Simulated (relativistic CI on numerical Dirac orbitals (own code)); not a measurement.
## Calculated levels, Bk⁵⁷⁺

Method of calculation: Dirac-Coulomb-Breit CI, KLI orbitals optimised for each configuration, model QED, unscaled Slater integrals (own radial code, finite nucleus).

Configuration list (outside the closed core [Ar] 3d10): 4s2 4p6 4d4, 4s2 4p6 4d3 4f, 4s2 4p5 4d5, 4s2 4p5 4d4 4f, 4s 4p6 4d5, 4s 4p6 4d4 4f, 4s2 4p6 4d2 4f 5s, 4s2 4p6 4d3 5s, 4s2 4p6 4d3 5p, 4s2 4p6 4d3 5d, 4s2 4p5 4d4 5s, 4p6 4d5 4f, 4s2 4p6 4d3 5f, 4s 4p6 4d3 4f 5s, 4s2 4p6 4d2 5s 5p, 4s2 4p6 4d3 6s, 4s2 4p6 4d3 6p, 4p6 4d5 5p, 4p6 4d6, 4p5 4d7, 4p5 4d6 4f, 4s2 4p6 4d2 5s2, 4s2 4p6 4d 4f 5s2, 4s2 4p5 4d2 4f 5s2, 4s 4p6 4d2 4f 5s2. Double excitations out of closed p, d and f shells are left out; levels of such configurations are missing from the list, as are those of other unlisted configurations, and high levels can miss mixing partners. These lack a partner that the ground configuration has and come out too high: 4s2 4p5 4d4 5s.

The lowest level is 4s2 4p6 4d4 3P_0, with 61 % of that term; Hund's rules for 4s2 4p6 4d4 give 5D with J = 0, of which the calculation keeps J, while another term leads.

```csv
No.,Configuration,Term,J,E (Ry),%,Next component (%),Landé g
1,4s2 4p6 4d4,3P,0,0.0000,61,23 5D,
2,4s2 4p6 4d4,5D,1,5.1727,53,46 3P,1.493
3,4s2 4p6 4d4,3F,4,5.7184,27,26 1G,1.050
4,4s2 4p6 4d4,5D,2,5.8970,24,21 1D,1.173
5,4s2 4p6 4d4,3F,3,6.0147,31,20 3G,1.092
6,4s2 4p6 4d4,5D,2,10.7284,60,14 3P,1.339
7,4s2 4p6 4d4,5D,0,10.7583,67,24 1S,
8,4s2 4p6 4d4,3H,4,10.8912,40,31 5D,1.132
9,4s2 4p6 4d4,5D,3,10.9619,47,27 3G,1.192
10,4s2 4p6 4d4,3H,5,11.1248,65,34 3G,1.082
11,4s2 4p6 4d4,1I,6,11.2694,56,43 3H,1.064
12,4s2 4p6 4d4,3D,1,11.3898,46,37 3P,1.027
13,4s2 4p6 4d4,3F,3,11.4815,45,23 3G,1.043
14,4s2 4p6 4d4,3G,4,11.5476,50,41 1G,1.031
15,4s2 4p6 4d4,3F,2,11.6345,34,28 3P,1.063
16,4s2 4p6 4d4,3F,2,12.2373,54,28 3P,0.967
17,4s2 4p6 4d4,3F,4,12.4179,64,30 1G,1.170
18,4s2 4p6 4d4,1D,2,13.0425,52,22 3P,1.073
19,4s2 4p6 4d4,1S,0,13.8755,57,42 3P,
20,4s2 4p6 4d4,5D,4,16.4845,43,23 3H,1.181
21,4s2 4p6 4d4,3F,3,16.5390,38,37 5D,1.234
22,4s2 4p6 4d4,3D,1,16.7860,43,30 3P,1.061
23,4s2 4p6 4d4,3G,5,16.8363,65,34 3H,1.134
24,4s2 4p6 4d4,3H,6,16.8602,56,43 1I,1.085
25,4s2 4p6 4d4,3F,2,17.2255,45,35 3P,1.050
26,4s2 4p6 4d4,3D,3,17.2993,36,29 1F,1.080
27,4s2 4p6 4d4,1S,0,17.6063,64,30 3P,
28,4s2 4p6 4d4,3P,1,17.9770,86,11 3D,1.386
29,4s2 4p6 4d4,3F,3,17.9829,63,33 1F,1.056
30,4s2 4p6 4d4,1G,4,18.0142,60,25 3F,1.050
31,4s2 4p6 4d4,1D,2,18.1527,51,27 3P,1.119
32,4s2 4p6 4d4,3F,4,22.5738,45,20 1G,1.173
33,4s2 4p6 4d4,1D,2,23.0032,28,27 3P,1.146
34,4s2 4p6 4d4,3P,0,24.1345,58,38 1S,
35,4s2 4p5 4d5,3F°,4,24.1550,29,27 5D°,1.296
36,4s2 4p5 4d5,3P°,2,24.4442,23,18 3D°,1.239
37,4s2 4p5 4d5,3D°,3,24.9907,29,18 5P°,1.276
38,4s2 4p5 4d5,3D°,1,25.4273,26,14 3P°,0.910
39,4s2 4p6 4d3 4f,3H°,4,27.1228,41,29 5I°,0.807
40,4s2 4p6 4d3 4f,3F°,2,27.3768,37,17 3D°,0.851
41,4s2 4p6 4d3 4f,3G°,3,27.8883,38,23 5H°,0.807
42,4s2 4p6 4d3 4f,3D°,2,28.9298,14,14 3P°,1.350
43,4s2 4p5 4d5,7P°,4,29.0684,31,20 5D°,1.329
44,4s2 4p6 4d3 4f,3H°,5,29.2720,19,15 3G°,1.053
45,4s2 4p5 4d5,5D°,3,29.3393,12,10 5F°,1.220
46,4s2 4p5 4d5,3F°,3,29.4975,19,18 5P°,1.310
47,4s2 4p5 4d5,3F°,4,29.5269,23,10 4s2 4p6 4d3 4f 3F°,1.160
48,4s2 4p5 4d5,5F°,5,29.5419,32,27 5G°,1.251
49,4s2 4p5 4d5,3H°,6,29.6210,39,30 5G°,1.178
50,4s2 4p5 4d5,3F°,2,29.7025,21,18 3P°,1.148
51,4s2 4p5 4d5,5P°,1,29.7169,30,29 3P°,1.491
52,4s2 4p5 4d5,3F°,4,29.9096,27,19 1G°,1.126
53,4s2 4p5 4d5,3I°,7,29.9115,47,31 5H°,1.149
54,4s2 4p5 4d5,3F°,3,30.1138,22,13 3G°,1.175
55,4s2 4p5 4d5,3H°,6,30.4337,44,21 1I°,1.137
56,4s2 4p5 4d5,3G°,4,30.4389,25,22 3F°,1.175
57,4s2 4p5 4d5,3G°,5,30.4581,30,26 3H°,1.136
58,4s2 4p5 4d5,3F°,2,30.4870,13,13 5P°,1.286
59,4s2 4p5 4d5,3D°,3,30.5288,19,18 5D°,1.221
60,4s2 4p5 4d5,5D°,0,30.5744,36,36 3P°,
61,4s2 4p5 4d5,3F°,4,30.5917,27,11 3G°,1.118
62,4s2 4p5 4d5,3D°,1,30.6792,33,17 3P°,0.861
63,4s2 4p5 4d5,3D°,2,30.6939,24,12 3F°,1.122
64,4s2 4p5 4d5,3G°,5,30.7041,30,17 3H°,1.077
65,4s2 4p6 4d3 4f,3D°,1,30.8119,25,17 4s2 4p5 4d5 3P°,1.035
66,4s2 4p5 4d5,3F°,2,30.8735,25,16 1D°,1.120
67,4s2 4p5 4d5,3D°,1,31.0821,25,16 4s2 4p6 4d3 4f 3P°,1.034
68,4s2 4p5 4d5,3G°,3,31.1561,16,14 5F°,1.047
69,4s2 4p5 4d5,3D°,2,31.2485,31,14 1D°,1.103
70,4s2 4p5 4d5,3F°,4,31.3120,16,15 3G°,1.036
```

Energies count from the lowest computed level; ° marks odd parity.

The mean weight of the leading LS term, summed over parents, in these 70 levels is 38 %, and that of the leading jj configuration (from the same eigenvectors) 89 %, so jj coupling describes them better and the LS labels are nominal.

At this charge energies of transitions that change n are usually good to better than 1 %, and those within a shell (Δn = 0) to a few per cent.

LS names give the leading component of a level, which can be under half, so a name can repeat, a term be missing and a line seem to break the LS rules.

Cost: the run behind this needed 11 s on one thread of Arm Neoverse V2. The host was shared, so the time is rough.
